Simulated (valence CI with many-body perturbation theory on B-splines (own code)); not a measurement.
Results of a calculation; reference values are marked as such.
## A CI+MBPT run for Bk91+

Method: configuration interaction combined with many-body perturbation theory (CI+MBPT): four valence electrons over a frozen Dirac-Fock core [He], a basis of 6 s, 6 p, 5 d, 3 f, 1 g functions for each j, with the one-electron correlation potential Σ1 (screened to all orders), the two-electron term Σ2, Breit, model QED; selected single and double excitations, second order for the rest, scaled by the run's own slope (own B-spline code, finite nucleus).

Command, and the settings that its task file holds:

```sh
python run_cv.py task.json out
```

```
atom Bk  Z=97  mass_number=247  rms_radius_fm=5.8153
core [He]
valence 2s2 2p2
avg = 1
basis = S
breit = 1
cap = 10000
capref = 1200
cscale = 1
de = 0.0
dress = 0
eps = 2e-08
extrap = 1
h = 0.27
hh = 1
l2 = 3
lcore = 6
maxit = 60
n2 = 5
natural = 1
nlev = 20
nno = [3, 3, 3, 2, 1]
nroot = 26
nsp = [3, 3, 2, 1, 0]
pt2 = 1
qed = 1
rpa = 1
s1 = 1
s2 = 1
s3 = 0
screen = 1
tol = 2e-05
whole = 1
```

It took 8.8 s on 1 thread of Arm Neoverse N1 (shared host).

Log. The first blocks belong to the next ion, which gives the ionisation energy. Fields: 2J, parity (1 odd), roots, reference size, generating configurations, candidates as configurations/state functions, variational space P, stored matrix elements, Davidson steps; e2 is the range of second-order energies in hartree. The first line gives the box (bohr), its intervals, the orbitals and the steps of their self-consistent field. Window is the range of levels sought, series limit the energy at which the first omitted orbital would enter, core excitation an estimate of the first excitation out of the core, left out the lowest levels not solved, and shifts from estimates the range by which levels moved from their first estimate, all in cm⁻¹.

```
rmax 0.6 intervals 51 orbitals 36 references ['2s2 2p2', '2s 2p3', '2p4'] scf 2 t 0.5
2J=1 par=1 roots 2 ref 40 generators 2 cand 653/925 P 542/808 nnz 0 it 0
2J=1 par=1 roots 2 ref 40 generators 2 cand 143/157 P 562/838 nnz 0 it 0
   second order: generators 2 cand 123/127 e2 -0.00000 -0.00000
reference levels 448, estimated 160, window 164070811 1/cm; series limit 245266535, core excitation 877453253
2J=0 par=0 roots 6 ref 28 generators 6 cand 744/985 P 2236/3244 nnz 7.7e+05 it 4
2J=0 par=0 roots 6 ref 28 generators 7 cand 431/590 P 2284/3317 nnz 8.1e+05 it 4
   second order: generators 11 cand 1429/2146 e2 -0.00001 -0.00000
2J=2 par=0 roots 5 ref 58 generators 5 cand 2210/6294 P 1267/3575 nnz 1.2e+06 it 4
2J=2 par=0 roots 5 ref 58 generators 6 cand 2120/6238 P 2281/6930 nnz 4.2e+06 it 5
   second order: generators 9 cand 1978/6743 e2 -0.00001 -0.00000
2J=4 par=0 roots 5 ref 64 generators 5 cand 1635/6195 P 1170/3584 nnz 1.4e+06 it 4
2J=4 par=0 roots 5 ref 64 generators 6 cand 1826/7803 P 2048/6998 nnz 5e+06 it 5
   second order: generators 9 cand 2317/10753 e2 -0.00002 -0.00000
2J=4 par=1 roots 5 ref 67 generators 4 cand 1629/6079 P 1116/3583 nnz 1.4e+06 it 4
2J=4 par=1 roots 5 ref 67 generators 4 cand 1362/5057 P 1927/6813 nnz 4.9e+06 it 5
   second order: generators 7 cand 1944/8667 e2 -0.00001 -0.00000
2J=2 par=1 roots 7 ref 62 generators 7 cand 2591/7817 P 1334/3583 nnz 1.2e+06 it 4
2J=2 par=1 roots 7 ref 62 generators 8 cand 2500/7756 P 2452/7273 nnz 4.5e+06 it 5
   second order: generators 11 cand 2080/7875 e2 -0.00001 -0.00000
2J=6 par=1 roots 2 ref 47 generators 2 cand 1439/6463 P 1107/3558 nnz 1.3e+06 it 4
2J=6 par=1 roots 2 ref 47 generators 2 cand 1199/5452 P 1783/6545 nnz 4.5e+06 it 5
   second order: generators 3 cand 780/5228 e2 -0.00001 -0.00000
2J=0 par=1 roots 4 ref 24 generators 4 cand 974/1326 P 2248/3393 nnz 8.6e+05 it 4
2J=0 par=1 roots 4 ref 24 generators 5 cand 754/1118 P 2323/3501 nnz 9.1e+05 it 4
   second order: generators 10 cand 1645/2599 e2 -0.00000 -0.00000
left out: unestimated 252353404, estimated 181410169, shifts from estimates 0 to 136
operators 0.2
```

The Davidson iterations converged.

No measured spectrum was set against this ion. As an estimate, large intervals hold to a few tenths of a per cent, small ones and those within an open d or f shell to about a per cent.

* Valence energy: -5368.585 hartree
* Ionisation energy: 35518 eV (NIST: 35500 ± 300 eV (theoretical))
* Reference configurations for the orbitals: 2s2 2p2, 2s 2p3, 2p4
* Radial orbitals: 36
* Box radius: 0.6344 bohr
* Largest variational space: 7273
* Lowest levels: (2s^2 2p1/2^2) J=0 0, (2s^2 2p1/2 2p3/2) J=1 5201, (2s^2 2p1/2 2p3/2) J=2 5216, (2s 2p1/2^2 2p3/2) J=2 5685, (2s 2p1/2^2 2p3/2) J=1 5815, (2s^2 2p3/2^2) J=2 10478, (2s^2 2p3/2^2) J=0 10573, (2s 2p1/2 2p3/2^2) J=2 [a] 10853, (2s 2p1/2 2p3/2^2) J=3 10898, (2s 2p1/2 2p3/2^2) J=0 11009, (2s 2p1/2 2p3/2^2) J=1 [a] 11041, (2s 2p1/2 2p3/2^2) J=2 [b] 11044, (2s 2p1/2 2p3/2^2) J=1 [b] 11051, (2p1/2^2 2p3/2^2) J=2 11556 eV

Levels are named by their leading jj configuration (3d3/2^4 stands for four electrons in 3d with j = 3/2), which in mixed levels can hold well under half, so a name can repeat and another be missing. Letters in brackets count levels of one name in rising energy.
